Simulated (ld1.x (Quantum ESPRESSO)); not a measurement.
Plane-wave convergence, TM potential for barium

| Item | Value |
| --- | --- |
| Element | barium (Ba) |
| Generator | ld1.x (Quantum ESPRESSO) 7.5 |
| Type | norm-conserving Troullier–Martins (Kleinman–Bylander form) |
| Functional | revPBE |
| Relativity | non-relativistic |
| Frozen core | [Kr] 4d10 |
| Valence charge | 10 |
| Reference configuration | 5s2 5p6 5d0 6s1 6p1 |
| Partial waves | 5s (bound): rc 1.95 bohr; 5p (bound): rc 3.00 bohr; 5d (bound, empty): rc 3.30 bohr |
| Local potential | all-electron potential smoothed inside 2.50 bohr (lloc = -1) |
| Core correction | a·sin(br)/r model core, default radius (core density twice the valence density) |

Occupied shells without a wave of their own: 6p, 6s. They enter only through the test configuration that unscreens the potential, and ld1.x also counts them in the model core charge.

The pseudo-atom Hamiltonian at the reference potential is diagonalised in spherical Bessel functions j_l(qr) that vanish at 20 bohr, with q² up to the cutoff. All-electron valence levels (Ry): 5s -2.3818, 6s -0.2622, 5p -1.4650, 6p -0.1307, 5d -0.2420.

Question: How do the lowest levels (Ry) of each channel move with the cutoff, and are there ghosts?

Answer:

```json
{"cutoff (Ry)": "8", "s #1": "-2.2412", "s #2": "-0.2447", "s #3": "-0.0148", "p #1": "-1.4623", "p #2": "-0.1318", "d #1": "-0.2352", "f #1": "0.0575", "Σ f·Δε (mRy)": "316.1"}
{"cutoff (Ry)": "15", "s #1": "-2.3626", "s #2": "-0.2594", "s #3": "-0.0183", "p #1": "-1.4648", "p #2": "-0.1327", "d #1": "-0.2420", "f #1": "0.0574", "Σ f·Δε (mRy)": "42.7"}
{"cutoff (Ry)": "25", "s #1": "-2.3698", "s #2": "-0.2604", "s #3": "-0.0185", "p #1": "-1.4650", "p #2": "-0.1327", "d #1": "-0.2420", "f #1": "0.0574", "Σ f·Δε (mRy)": "25.9"}
{"cutoff (Ry)": "40", "s #1": "-2.3810", "s #2": "-0.2622", "s #3": "-0.0189", "p #1": "-1.4650", "p #2": "-0.1327", "d #1": "-0.2420", "f #1": "0.0574", "Σ f·Δε (mRy)": "1.7"}
{"cutoff (Ry)": "55", "s #1": "-2.3813", "s #2": "-0.2622", "s #3": "-0.0189", "p #1": "-1.4650", "p #2": "-0.1327", "d #1": "-0.2420", "f #1": "0.0574", "Σ f·Δε (mRy)": "1.0"}
{"cutoff (Ry)": "80", "s #1": "-2.3817", "s #2": "-0.2623", "s #3": "-0.0190", "p #1": "-1.4650", "p #2": "-0.1327", "d #1": "-0.2420", "f #1": "0.0574", "Σ f·Δε (mRy)": "0.1"}
{"cutoff (Ry)": "400", "s #1": "-2.3818", "s #2": "-0.2623", "s #3": "-0.0190", "p #1": "-1.4650", "p #2": "-0.1327", "d #1": "-0.2420", "f #1": "0.0574", "Σ f·Δε (mRy)": "0.0"}
```

Result: no extra level below or beside the all-electron valence levels (s, p, d, f tested); 10 mRy is reached at 35 Ry and 1 mRy at 60 Ry.

ld1.x takes every shell without a wave as core, so the model core holds the 6p, 6s electrons as well and exchange and correlation see them twice. This cancels in the reference configuration, but the file is broken for other ones, and its errors say nothing about a proper core correction. Its largest configuration-test error is -594 meV.

Cost: the run behind this took 1.5 s of wall time on one thread (processor not recorded).
